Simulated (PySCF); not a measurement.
PySCF input (MN15/def2-TZVPD):

```python
from pyscf import gto, scf, dft

mol = gto.M(
    atom='''
    C    -1.90210376   -0.12868891   -0.09716108
    C    -0.64421110   -0.16066583   -0.01285043
    C     0.62481021    0.10996871    0.02031917
    O     1.78485631    0.23330429    0.07189210
    H    -2.74982253   -0.79011814   -0.03698276
    ''',
    basis='def2-tzvpd',
    charge=0,
    spin=1,
    verbose=4,
)

mf = dft.UKS(mol, xc='mn15').density_fit(auxbasis='def2-universal-jkfit')
mf.grids.level = 4
mf.conv_tol = 1e-9
mf.max_cycle = 100
mf.max_memory = 1500
mf.kernel()
if not mf.converged:
    mf = mf.newton()
    mf.kernel(mf.make_rdm1())
for _ in range(2):
    mo, _, stable, _ = mf.stability(return_status=True)
    if stable:
        break
    mf.kernel(mf.make_rdm1(mo, mf.mo_occ))
mf.analyze()
```

Output:

```
PySCF version 2.14.0

[INPUT] verbose = 4
[INPUT] num. atoms = 5
[INPUT] num. electrons = 27
[INPUT] charge = 0
[INPUT] spin (= nelec alpha-beta = 2S) = 1
[INPUT] symmetry False subgroup None
[INPUT] Mole.unit = angstrom
[INPUT] Symbol           X                Y                Z      unit          X                Y                Z       unit  Magmom
[INPUT]  1 C     -1.902103760000  -0.128688910000  -0.097161080000 AA   -3.594455166905  -0.243186795169  -0.183607831167 Bohr   0.0
[INPUT]  2 C     -0.644211100000  -0.160665830000  -0.012850430000 AA   -1.217382545405  -0.303614416276  -0.024283793283 Bohr   0.0
[INPUT]  3 C      0.624810210000   0.109968710000   0.020319170000 AA    1.180720176732   0.207810744172   0.038397666378 Bohr   0.0
[INPUT]  4 O      1.784856310000   0.233304290000   0.071892100000 AA    3.372889597602   0.440881211786   0.135856379520 Bohr   0.0
[INPUT]  5 H     -2.749822530000  -0.790118140000  -0.036982760000 AA   -5.196411472859  -1.493106890651  -0.069887287731 Bohr   0.0

nuclear repulsion = 82.4099593308274
number of shells = 58
number of NR pGTOs = 222
number of NR cGTOs = 160
basis = def2-tzvpd
ecp = {}

******** <class 'pyscf.df.df_jk.DFUKS'> ********
method = DFUKS
initial guess = minao
damping factor = 0
level_shift factor = 0
DIIS = <class 'pyscf.scf.diis.CDIIS'>
diis_start_cycle = 1
diis_space = 8
diis_damp = 0
SCF conv_tol = 1e-09
SCF conv_tol_grad = None
SCF max_cycles = 100
direct_scf = False
number electrons alpha = 14  beta = 13
XC library pyscf.dft.libxc version 7.1.2
    S. Lehtola, C. Steigemann, M. J. T. Oliveira, and M. A. L. Marques,  SoftwareX 7, 1–5 (2018)
XC functionals = mn15
    H. S. Yu, X. He, S. L. Li, and D. G. Truhlar,  Chem. Sci. 7, 5032–5051 (2016)
    H. S. Yu, X. He, S. L. Li, and D. G. Truhlar,  Chem. Sci. 7, 5032–5051 (2016)
radial grids:
    Treutler-Ahlrichs [JCP 102, 346 (1995); DOI:10.1063/1.469408] (M4) radial grids

becke partition: Becke, JCP 88, 2547 (1988); DOI:10.1063/1.454033
pruning grids: <function nwchem_prune>
grids dens level: 4
symmetrized grids: False
atomic radii adjust function: <function treutler_atomic_radii_adjust>
small_rho_cutoff = 0
Set gradient conv threshold to 3.16228e-05
tot grids = 129792
******** <class 'pyscf.df.df.DF'> ********
auxbasis = def2-universal-jkfit
init E= -190.534371582572
  alpha nocc = 14  HOMO = -0.152006596715534  LUMO = -0.128730467093803
  beta  nocc = 13  HOMO = -0.342640854328107  LUMO = -0.15200659671553

WARN: HOMO -0.152006596715534 >= LUMO -0.15200659671553
[...]
  beta  nocc = 13  HOMO = -0.349210338067723  LUMO = -0.0729800956584818
  HOMO = -0.230284286446  LUMO = -0.0729800956585  gap/eV = 4.28047
Extra cycle  E= -189.859922094231  delta_E= 2.71e-10  |g|= 3.46e-05  |ddm|= 0.000103
converged SCF energy = -189.859922094231  <S^2> = 0.76553523  2S+1 = 2.0154754
uhf_internal: lowest eigs of H = [0.04029385 0.16739278 0.23843598]
<class 'pyscf.df.df_jk.DFUKS'> wavefunction is stable in the internal stability analysis
**** SCF Summaries ****
Total Energy =                        -189.859922094230797
Nuclear Repulsion Energy =              82.409959330827363
One-electron Energy =                 -419.524982594581104
Two-electron Energy =                  147.255101169522959
Two-electron Coulomb Energy =          172.108130742481535
DFT Exchange-Correlation Energy =      -24.853029572958562
HOMO-LUMO gap [eV] =                     4.280465058077966
**** MO energy ****
                             alpha | beta                alpha | beta
MO #1   energy= -18.8954949780978  | -18.8918476129555  occ= 1 | 1
MO #2   energy= -10.1836755481617  | -10.1808409991414  occ= 1 | 1
MO #3   energy= -10.1034790271694  | -10.0984584345362  occ= 1 | 1
MO #4   energy= -10.0836364884548  | -10.084536818277   occ= 1 | 1
MO #5   energy= -1.16856025214223  | -1.16002709082287  occ= 1 | 1
MO #6   energy= -0.866759169537819 | -0.85481198925973  occ= 1 | 1
MO #7   energy= -0.752154566578778 | -0.731799631742767 occ= 1 | 1
MO #8   energy= -0.583319874780518 | -0.572350509561375 occ= 1 | 1
MO #9   energy= -0.564664424260979 | -0.551388044706229 occ= 1 | 1
MO #10  energy= -0.52993674673977  | -0.514988775315737 occ= 1 | 1
MO #11  energy= -0.519331128313341 | -0.500340904069229 occ= 1 | 1
MO #12  energy= -0.389990225616479 | -0.362189530560059 occ= 1 | 1
MO #13  energy= -0.366148675153553 | -0.349210338067723 occ= 1 | 1
MO #14  energy= -0.230284286445819 | -0.0729800956584818 occ= 1 | 0
MO #15  energy= -0.082942581599589 | -0.0691988098765655 occ= 0 | 0
MO #16  energy= 0.0396142857917035 | 0.0450653628646727 occ= 0 | 0
MO #17  energy= 0.0678469241490789 | 0.0737374441094438 occ= 0 | 0
MO #18  energy= 0.0820295647678909 | 0.0989247684284392 occ= 0 | 0
MO #19  energy= 0.105086466052878  | 0.110299877027509  occ= 0 | 0
MO #20  energy= 0.110893957469501  | 0.111125688561164  occ= 0 | 0
MO #21  energy= 0.116215959042     | 0.126894440602719  occ= 0 | 0
MO #22  energy= 0.134611908426204  | 0.137873889870468  occ= 0 | 0
MO #23  energy= 0.149749721635741  | 0.151852929057095  occ= 0 | 0
MO #24  energy= 0.164475974808966  | 0.180119226875009  occ= 0 | 0
MO #25  energy= 0.191711629102634  | 0.194943252714628  occ= 0 | 0
MO #26  energy= 0.193517059589903  | 0.196352950180592  occ= 0 | 0
MO #27  energy= 0.204006902472256  | 0.212478837603729  occ= 0 | 0
MO #28  energy= 0.21707758283052   | 0.224263369345897  occ= 0 | 0
MO #29  energy= 0.224744249100296  | 0.229929022365261  occ= 0 | 0
MO #30  energy= 0.236415600535057  | 0.243080352454598  occ= 0 | 0
MO #31  energy= 0.273185515767124  | 0.2771961284432    occ= 0 | 0
MO #32  energy= 0.274041489170682  | 0.277257315325779  occ= 0 | 0
MO #33  energy= 0.27631473111742   | 0.287432855393516  occ= 0 | 0
MO #34  energy= 0.280577804770841  | 0.288404960820902  occ= 0 | 0
MO #35  energy= 0.301993195720785  | 0.304486968294339  occ= 0 | 0
MO #36  energy= 0.315624528853699  | 0.321099515191828  occ= 0 | 0
MO #37  energy= 0.329209683480619  | 0.335285812267405  occ= 0 | 0
MO #38  energy= 0.341102273991553  | 0.34214807527597   occ= 0 | 0
MO #39  energy= 0.351148718285797  | 0.359858414962367  occ= 0 | 0
MO #40  energy= 0.391195360677864  | 0.394819375037512  occ= 0 | 0
MO #41  energy= 0.395911276443221  | 0.397180894221565  occ= 0 | 0
MO #42  energy= 0.403494400249411  | 0.407645362859663  occ= 0 | 0
MO #43  energy= 0.423281925078141  | 0.430762227504527  occ= 0 | 0
MO #44  energy= 0.427553871063774  | 0.431802135056953  occ= 0 | 0
MO #45  energy= 0.456126465814471  | 0.465808082295581  occ= 0 | 0
MO #46  energy= 0.481489103416425  | 0.484720854785696  occ= 0 | 0
MO #47  energy= 0.505310709845862  | 0.512086813153051  occ= 0 | 0
MO #48  energy= 0.533790061730532  | 0.536128583547121  occ= 0 | 0
MO #49  energy= 0.565708888978493  | 0.570669439543891  occ= 0 | 0
MO #50  energy= 0.579710139526288  | 0.585135965190478  occ= 0 | 0
MO #51  energy= 0.584782801274241  | 0.588476854475927  occ= 0 | 0
MO #52  energy= 0.595298460620259  | 0.599338644303417  occ= 0 | 0
MO #53  energy= 0.603123799125871  | 0.605879498598386  occ= 0 | 0
MO #54  energy= 0.610201707024361  | 0.610273916325953  occ= 0 | 0
MO #55  energy= 0.633203639728318  | 0.647210053522386  occ= 0 | 0
MO #56  energy= 0.662858145230912  | 0.665449210115059  occ= 0 | 0
MO #57  energy= 0.679774953350014  | 0.678810547837141  occ= 0 | 0
MO #58  energy= 0.692418390834783  | 0.695503582538535  occ= 0 | 0
MO #59  energy= 0.729454981802777  | 0.731356478607684  occ= 0 | 0
MO #60  energy= 0.741730072865487  | 0.747200581385661  occ= 0 | 0
MO #61  energy= 0.769389848673593  | 0.780855555329275  occ= 0 | 0
MO #62  energy= 0.787849815387751  | 0.795925756458886  occ= 0 | 0
MO #63  energy= 0.805474742991202  | 0.811514129316072  occ= 0 | 0
MO #64  energy= 0.833791197105366  | 0.838594821490965  occ= 0 | 0
MO #65  energy= 0.862551318022995  | 0.873686826693759  occ= 0 | 0
MO #66  energy= 0.865814340408729  | 0.887324986673506  occ= 0 | 0
MO #67  energy= 0.874540908930041  | 0.891337252787917  occ= 0 | 0
MO #68  energy= 0.944123993522662  | 0.953531400888503  occ= 0 | 0
MO #69  energy= 0.959235565884208  | 0.960180665213876  occ= 0 | 0
MO #70  energy= 0.969963617391645  | 0.974030090837488  occ= 0 | 0
MO #71  energy= 0.978594464112668  | 0.977649093073273  occ= 0 | 0
MO #72  energy= 1.01216228662727   | 1.02145841752991   occ= 0 | 0
MO #73  energy= 1.09317288403216   | 1.10897910658954   occ= 0 | 0
MO #74  energy= 1.09377960078941   | 1.10989000813209   occ= 0 | 0
MO #75  energy= 1.15488758738294   | 1.16774296258281   occ= 0 | 0
MO #76  energy= 1.23906170833292   | 1.24386480828855   occ= 0 | 0
MO #77  energy= 1.26794610505807   | 1.2707821630301    occ= 0 | 0
MO #78  energy= 1.29754569772966   | 1.31581952854524   occ= 0 | 0
MO #79  energy= 1.40970092095005   | 1.4241750891399    occ= 0 | 0
MO #80  energy= 1.49489973021004   | 1.50873153537546   occ= 0 | 0
MO #81  energy= 1.50519863963705   | 1.51017727351019   occ= 0 | 0
MO #82  energy= 1.53007837743913   | 1.57345263335069   occ= 0 | 0
MO #83  energy= 1.60154656164881   | 1.60448482555698   occ= 0 | 0
MO #84  energy= 1.60731410321858   | 1.61559126343462   occ= 0 | 0
MO #85  energy= 1.68366078187913   | 1.71418521943453   occ= 0 | 0
MO #86  energy= 1.75607906313936   | 1.76425094259164   occ= 0 | 0
MO #87  energy= 1.78248517212116   | 1.78893651433444   occ= 0 | 0
MO #88  energy= 1.81396160919815   | 1.8137925992074    occ= 0 | 0
MO #89  energy= 1.83473240621169   | 1.83699865252655   occ= 0 | 0
MO #90  energy= 1.87288207317752   | 1.88667945932718   occ= 0 | 0
MO #91  energy= 1.88139888917238   | 1.89734663228852   occ= 0 | 0
MO #92  energy= 1.89209266095583   | 1.91748901060062   occ= 0 | 0
MO #93  energy= 1.93970574894511   | 1.95586187879019   occ= 0 | 0
MO #94  energy= 1.97209013480457   | 1.97110240116641   occ= 0 | 0
MO #95  energy= 2.03162596630047   | 2.0449845150993    occ= 0 | 0
MO #96  energy= 2.18989689575164   | 2.18888636554044   occ= 0 | 0
MO #97  energy= 2.22704663122871   | 2.22920099767759   occ= 0 | 0
MO #98  energy= 2.29513470319001   | 2.29767050623846   occ= 0 | 0
MO #99  energy= 2.30666137623331   | 2.32417226380607   occ= 0 | 0
MO #100 energy= 2.36245478242375   | 2.36786221796941   occ= 0 | 0
MO #101 energy= 2.41031957038172   | 2.42190929613571   occ= 0 | 0
MO #102 energy= 2.41138757488177   | 2.42604178653237   occ= 0 | 0
MO #103 energy= 2.44957822734991   | 2.46196274903471   occ= 0 | 0
MO #104 energy= 2.49684936886159   | 2.52938647624601   occ= 0 | 0
[...]
```

It need not be the lowest isomer of its formula.
